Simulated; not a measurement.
Born–Oppenheimer molecular dynamics of ClF₂HSi (5 atoms, charge 0, multiplicity 1). It starts from a relaxed structure.

The calculation used RKS BHLYP-D4/def2-SVP.

- ensemble: NVT, Langevin thermostat
- time step: 1 fs
- steps asked: 500
- set temperature: 1500 K
- friction: 0.02 /fs
- seed: 700318

First frame:

```xyz
5
Properties=species:S:1:pos:R:3
Si 0.026 0.000 0.028
Cl -0.023 0.000 2.053
H 1.386 0.000 -0.492
F -0.755 1.283 -0.502
F -0.755 -1.283 -0.502
```

Q: What does the run give?

A: All steps were run.

| Property | Result |
| --- | --- |
| steps done | 500 |
| time covered | 500 fs |
| mean temperature over the second half | 1480 K |
| spread of the potential energy over the second half | 46.5 meV per atom |
| mean potential energy of the second half above the start | 118.5 meV per atom |

A run of 0.5 ps of so small a system gives no equilibrium averages.

Q: What happens to the structure?

A: The same pairs are bonded in the first frame and the last. Pairs count as bonded within 1.25 times the sum of covalent radii (0.12 Å more for H–H). Another seed would give other details.

Q: How do temperature and energy run in time?

A: 
```json
{"time (fs)": "0", "T (K)": "1200", "potential energy less start (eV)": "0.000"}
{"time (fs)": "26", "T (K)": "775", "potential energy less start (eV)": "0.688"}
{"time (fs)": "52", "T (K)": "1759", "potential energy less start (eV)": "0.702"}
{"time (fs)": "78", "T (K)": "1963", "potential energy less start (eV)": "0.607"}
{"time (fs)": "104", "T (K)": "1528", "potential energy less start (eV)": "1.039"}
{"time (fs)": "130", "T (K)": "1341", "potential energy less start (eV)": "0.454"}
{"time (fs)": "156", "T (K)": "1030", "potential energy less start (eV)": "1.345"}
{"time (fs)": "182", "T (K)": "2298", "potential energy less start (eV)": "0.957"}
{"time (fs)": "208", "T (K)": "1884", "potential energy less start (eV)": "1.020"}
{"time (fs)": "234", "T (K)": "2122", "potential energy less start (eV)": "0.710"}
{"time (fs)": "260", "T (K)": "1228", "potential energy less start (eV)": "0.507"}
{"time (fs)": "286", "T (K)": "1285", "potential energy less start (eV)": "0.539"}
{"time (fs)": "312", "T (K)": "1209", "potential energy less start (eV)": "0.776"}
{"time (fs)": "338", "T (K)": "2103", "potential energy less start (eV)": "0.394"}
{"time (fs)": "364", "T (K)": "1058", "potential energy less start (eV)": "0.769"}
{"time (fs)": "390", "T (K)": "1409", "potential energy less start (eV)": "0.973"}
{"time (fs)": "416", "T (K)": "2450", "potential energy less start (eV)": "0.694"}
{"time (fs)": "442", "T (K)": "916", "potential energy less start (eV)": "0.589"}
{"time (fs)": "468", "T (K)": "1303", "potential energy less start (eV)": "0.296"}
{"time (fs)": "494", "T (K)": "1003", "potential energy less start (eV)": "0.531"}
```

Time of the run: 18 min on 1 thread of Arm Neoverse V1 (shared host), peak memory 0.13 GiB.
